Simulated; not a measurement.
C2H21N5NiOS⁺, that is [Ni(dmso-O)(NH3)5]2+ with one electron more. The state is a doublet with charge 1. Geometry r2SCAN-D4/def2-SVP; atoms count from 1.

```xyz
31

Ni    1.3429    0.1438    0.0005
O    -0.6190    0.1675   -0.1588
S    -2.8642    0.5786   -0.5538
C    -3.2664    0.3527    1.1864
C    -3.1655   -1.0901   -1.1578
H    -4.3321    0.1107    1.3206
H    -2.6292   -0.4406    1.6050
H    -3.0478    1.3017    1.6958
H    -2.5289   -1.8007   -0.6095
H    -2.8942   -1.1054   -2.2226
H    -4.2276   -1.3618   -1.0556
N     3.4388    0.1216    0.1702
H     3.9085    0.2657   -0.7265
H     3.8073   -0.7589    0.5370
H     3.7962    0.8514    0.7909
N     1.1577   -0.2493   -2.0810
H     1.3373   -1.1640   -2.4982
H     1.3878    0.4443   -2.7945
H     0.1421   -0.1716   -1.8540
N     0.8309    0.5625    2.0111
H    -0.1398    0.5313    1.6302
H     0.9890    1.4772    2.4365
H     0.9162   -0.1258    2.7606
N     0.9037   -1.8914    0.3627
H     0.9828   -2.3212    1.2856
H     1.1109   -2.6218   -0.3201
H    -0.0791   -1.5627    0.2218
N     1.0896    2.2151   -0.4360
H     1.2193    2.9526    0.2588
H     0.0815    1.9666   -0.4695
H     1.3515    2.6221   -1.3356
```

Single mean-field runs in def2-TZVP are fitted with def2-universal-jkfit. The relaxed charge 1 doublet is spin-contaminated (final ⟨S²⟩ up to 1.52, 0.75 for a pure state). In the doublet geometry the species has come apart into loosely held pieces.

Q: Estimate the Mulliken populations of the heavy atoms from the PBE0/def2-TZVP orbitals of the program.

A: 
```json
{"atom": "Ni1", "charge (e)": "0.59", "spin (α − β)": "1.54", "d electrons": "8.43"}
{"atom": "O2", "charge (e)": "-0.82", "spin (α − β)": "-0.41", "d electrons": "–"}
{"atom": "S3", "charge (e)": "0.13", "spin (α − β)": "-0.40", "d electrons": "–"}
{"atom": "C4", "charge (e)": "-0.35", "spin (α − β)": "0.02", "d electrons": "–"}
{"atom": "C5", "charge (e)": "-0.36", "spin (α − β)": "0.02", "d electrons": "–"}
{"atom": "N12", "charge (e)": "-0.58", "spin (α − β)": "0.05", "d electrons": "–"}
{"atom": "N16", "charge (e)": "-0.64", "spin (α − β)": "0.06", "d electrons": "–"}
{"atom": "N20", "charge (e)": "-0.63", "spin (α − β)": "0.06", "d electrons": "–"}
{"atom": "N24", "charge (e)": "-0.63", "spin (α − β)": "0.05", "d electrons": "–"}
{"atom": "N28", "charge (e)": "-0.63", "spin (α − β)": "0.06", "d electrons": "–"}
```
Mulliken values depend strongly on the basis.

Q: Where does the spin sit?

A: Summed by element: Ni 1.54, O -0.41, S -0.40, C 0.04, H -0.03, N 0.27, of 1 unpaired in all. Largest on single atoms: Ni1 1.54, O2 -0.41, S3 -0.40.

Q: And the Mayer bond orders between heavy atoms (over 0.3)?

A: Ni1–O2 0.48 (1.97 Å); Ni1–N12 0.41 (2.10 Å); Ni1–N16 0.34 (2.13 Å); Ni1–N20 0.36 (2.12 Å); Ni1–N24 0.36 (2.11 Å); Ni1–N28 0.34 (2.13 Å); O2–S3 0.41 (2.32 Å); S3–C4 1.03 (1.80 Å); S3–C5 1.03 (1.80 Å).
